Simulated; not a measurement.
The geometry has D6h symmetry (within 0.05 Å) and had no frequency check at the DFT level, so a distortion to lower symmetry isn't ruled out.

Z-matrix (Å, degrees):
```
C
C 1 1.4277
C 2 1.4277 1 120.00
C 3 1.4277 2 120.00 1 -0.01
C 4 1.4277 3 120.00 2 0.00
C 5 1.4277 4 120.00 3 0.01
C 4 1.4335 3 120.00 2 179.99
C 7 1.4283 4 119.94 3 -180.00
C 7 1.4283 8 120.13 4 -179.99
C 8 1.4301 7 120.06 9 -179.99
C 10 1.4283 8 120.06 7 0.01
C 11 1.4283 10 120.13 8 179.99
C 12 1.4301 11 120.06 10 -179.99
C 13 1.4283 12 120.06 11 -0.01
C 14 1.4283 13 120.13 12 179.99
C 15 1.4301 14 120.06 13 180.00
C 16 1.4283 15 120.06 14 0.00
C 17 1.4283 16 120.13 15 180.00
C 18 1.4301 17 120.06 16 -179.99
C 19 1.4283 18 120.06 17 0.00
C 20 1.4283 19 120.13 18 179.99
C 21 1.4301 20 120.06 19 -179.99
C 22 1.4283 21 120.06 20 0.00
C 23 1.4283 22 120.13 21 179.99
C 9 1.4391 7 119.73 8 0.00
C 25 1.4096 9 119.22 7 -0.01
H 26 1.1017 25 119.02 9 -180.00
C 26 1.4096 27 119.02 25 180.00
C 18 1.4391 17 119.73 16 0.01
C 29 1.4096 18 119.22 17 -0.01
H 30 1.1017 29 119.02 18 -180.00
C 30 1.4096 31 119.02 29 -180.00
C 13 1.4391 14 119.73 15 0.00
C 33 1.4096 13 119.22 14 0.00
H 34 1.1017 33 119.02 13 180.00
C 34 1.4096 35 119.02 33 180.00
C 21 1.4391 20 119.73 19 0.00
C 37 1.4096 21 119.22 20 0.00
H 38 1.1017 37 119.02 21 180.00
C 38 1.4096 39 119.02 37 -180.00
C 12 1.4391 11 119.73 10 0.01
C 41 1.4096 12 119.22 11 0.00
H 42 1.1017 41 119.02 12 -180.00
C 42 1.4096 43 119.02 41 -179.99
C 24 1.4391 23 119.73 22 0.00
C 45 1.4096 24 119.22 23 0.00
H 46 1.1017 45 119.02 24 180.00
C 46 1.4096 47 119.02 45 -180.00
C 45 1.4393 46 122.46 47 0.00
C 49 1.3752 45 121.47 46 180.00
H 49 1.1010 50 120.25 25 -180.00
H 50 1.1010 49 120.25 51 0.00
C 40 1.4393 38 122.46 39 0.00
C 53 1.3752 40 121.47 38 179.99
H 53 1.1010 54 120.25 29 180.00
H 54 1.1010 53 120.25 55 0.00
C 44 1.4393 42 122.46 43 0.00
C 57 1.3752 44 121.47 42 179.99
H 57 1.1010 58 120.25 28 180.00
H 58 1.1010 57 120.25 59 0.00
C 36 1.4393 34 122.46 35 0.00
C 61 1.3752 36 121.47 34 180.00
H 61 1.1010 62 120.25 32 -180.00
H 62 1.1010 61 120.25 63 0.00
C 41 1.4393 42 122.46 43 -0.01
C 65 1.3752 41 121.47 42 -179.99
H 66 1.1010 65 120.25 41 180.00
H 65 1.1010 66 120.25 67 0.00
C 37 1.4393 38 122.46 39 0.00
C 69 1.3752 37 121.47 38 -179.99
H 69 1.1010 70 120.25 48 -180.00
H 70 1.1010 69 120.25 71 0.00
```
Charge 0, multiplicity 1.

What is the computed LUMO, HOMO–LUMO gap, vertical ionisation energy (Delta-SCF), total energy and HOMO (PBE-D3(BJ)/def2-SVP)?


LUMO: -2.91 eV
HOMO–LUMO gap: 1.89 eV
vertical ionisation energy (Delta-SCF): 6.11 eV
total energy: -2065.1283 Ha
HOMO: -4.79 eV
